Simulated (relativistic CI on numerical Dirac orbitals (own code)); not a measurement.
## Line list: Electric-dipole lines, Cn58+

Method of calculation: Dirac-Coulomb-Breit CI, orbitals from a KLI potential per configuration, QED by a radiative potential, unscaled Slater integrals (own radial code, finite nucleus).

Configurations in the expansion (outside the closed core [Ar] 3d10 4p6): 4s2.4d10.4f8, 4s2.4d9.4f9, 4s2.4d8.4f10, 4s2.4d10.4f7.5s, 4s2.4d10.4f6.5s2, 4s.4d10.4f9, 4s2.4d10.4f7.6s, 4d10.4f10, 4s2.4d10.4f7.7s, 4s.4d10.4f7.5s2. Levels of other configurations are missing.

```
λ vac (Å)                   Lower                     Upper   A (s⁻¹)  E lower (eV)  E upper (eV)
   23.208   4s2.4d10.4f8 3F_4 [2]   4s2.4d9.4f9 3F°_3 [393]  2.18e+12         1.928       536.149
   23.225   4s2.4d10.4f8 3F_4 [2]   4s2.4d9.4f9 3D°_3 [391]  4.33e+12         1.928       535.766
   23.240   4s2.4d10.4f8 5G_6 [1]   4s2.4d9.4f9 3G°_5 [384]  9.26e+11         0.000       533.506
   23.259   4s2.4d10.4f8 5G_6 [1]   4s2.4d9.4f9 5F°_5 [382]  7.02e+12         0.000       533.065
   23.511   4s2.4d10.4f8 5G_6 [1]   4s2.4d9.4f9 5G°_6 [359]  2.82e+12         0.000       527.346
   23.539   4s2.4d10.4f8 3P_2 [3]   4s2.4d9.4f9 3F°_3 [393]  8.56e+11         9.428       536.149
   23.569   4s2.4d10.4f8 5G_6 [1]   4s2.4d9.4f9 5G°_6 [353]  3.03e+12         0.000       526.048
   23.600   4s2.4d10.4f8 3P_2 [3]   4s2.4d9.4f9 3D°_1 [388]  2.94e+12         9.428       534.791
   23.700   4s2.4d10.4f8 5G_6 [1]   4s2.4d9.4f9 5H°_6 [339]  6.52e+11         0.000       523.139
   23.882   4s2.4d10.4f8 3F_4 [2]   4s2.4d9.4f9 3F°_4 [334]  5.51e+12         1.928       521.092
   24.040   4s2.4d10.4f8 3P_2 [3]   4s2.4d9.4f9 3F°_2 [349]  1.40e+12         9.428       525.178
   24.061   4s2.4d10.4f8 3P_2 [3]   4s2.4d9.4f9 3D°_3 [345]  2.24e+12         9.428       524.713
   24.108   4s2.4d10.4f8 3P_0 [4]   4s2.4d9.4f9 3D°_1 [388]  1.96e+12        20.514       534.791
   24.113   4s2.4d10.4f8 3P_2 [3]   4s2.4d9.4f9 3D°_2 [340]  2.90e+12         9.428       523.613
   24.214   4s2.4d10.4f8 3F_4 [2]   4s2.4d9.4f9 3G°_5 [323]  3.25e+12         1.928       513.964
   24.603   4s2.4d10.4f8 5G_6 [1]   4s2.4d9.4f9 5H°_7 [315]  1.60e+12         0.000       503.941
   25.238  4s2.4d10.4f8 3M_10 [9]  4s2.4d9.4f9 3N°_11 [373]  9.20e+11        40.600       531.864
   25.267   4s2.4d10.4f8 5G_6 [1]   4s2.4d9.4f9 5H°_7 [308]  8.21e+11         0.000       490.692
   25.271   4s2.4d10.4f8 7F_6 [6]   4s2.4d9.4f9 5I°_7 [351]  4.66e+11        35.127       525.741
   25.382  4s2.4d10.4f8 3K_8 [12]   4s2.4d9.4f9 3L°_9 [379]  6.15e+11        44.153       532.627
```

Terms are leading LS components. Brackets give the number of a level in order of energy, since labels repeat. The list gives strong lines, with weight on those to low levels, without lines whose two gauges differ by over a factor of 2.5, among the lowest 400 of 9810 levels, so that lines to higher ones, which can be the strongest, are missing. Levels whose partners in the same complex of configurations lie outside the list can be far off, and so can their lines. Rates are taken at the computed energies, electric ones in the length gauge.

At this charge energies of transitions that change n are usually good to better than 1 %, and those within a shell (Δn = 0) to a few per cent.

LS names give the leading component of a level, which can be under half, so a name can repeat, a term be missing and a line seem to break the LS rules.

The run behind this took 35 s (wall time) on one thread (processor not recorded).
